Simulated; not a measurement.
Values are calculated unless marked as measured or tabulated.
All-electron atom: At57+ in [Ne] 3s2 3p4 3d10 4f2 (not the ground configuration).

Code: a radial shooting solver on a logarithmic mesh with Libxc functionals. Model: non-relativistic Kohn-Sham, exchange-only PBE, spin-polarised, spherical densities, point nucleus; open shells are filled with parallel spins first (spin-orbit coupling, left out, can overturn this in heavy ions); relativity is left out, which matters for an element this heavy.

Energy parts (eV):
total: -500705.12
kinetic: 500705.12
electron-nucleus: -1075202.31
Hartree: 80572.40
exchange: -6780.33

Orbitals (lengths in bohr, moments of r in powers of bohr):
| orbital | occ. | eigenvalue (eV) | <r^4> |
|---|---|---|---|
| 1s up | 1 | -88673.38 | 4.506e-07 |
| 1s down | 1 | -88666.18 | 4.505e-07 |
| 2s up | 1 | -17862.10 | 0.00007030 |
| 2s down | 1 | -17857.85 | 0.00007022 |
| 2p up | 3 | -17375.37 | 0.00004363 |
| 2p down | 3 | -17368.40 | 0.00004361 |
| 3s up | 1 | -6645.619 | 0.002052 |
| 3s down | 1 | -6624.870 | 0.002051 |
| 3p up | 3 | -6421.567 | 0.001766 |
| 3p down | 1 | -6401.157 | 0.001764 |
| 3d up | 5 | -6013.763 | 0.001108 |
| 3d down | 5 | -5998.315 | 0.001102 |
| 4f up | 2 | -2958.092 | 0.01322 |
| 4f down | 0 | -2938.081 | 0.01331 |

The highest occupied level is 4f up at -2958.1 eV. The electron density at the nucleus is 4.401e+05 e/bohr^3. Summed over all electrons, <r^2> = 0.6982 bohr^2, which gives a Langevin (diamagnetic) susceptibility term of -0.553 x 10^-6 cm^3/mol. The density falls to 0.001 e/bohr^3 at r = 0.78 bohr. The spin density at the nucleus is -21.35 e/bohr^3 (1s -20.00, 2s 2.61, 3s -3.96). Spin moment in Bohr magnetons: 4.

Run time: the run behind this needed 0.15 s on one thread (processor not recorded).
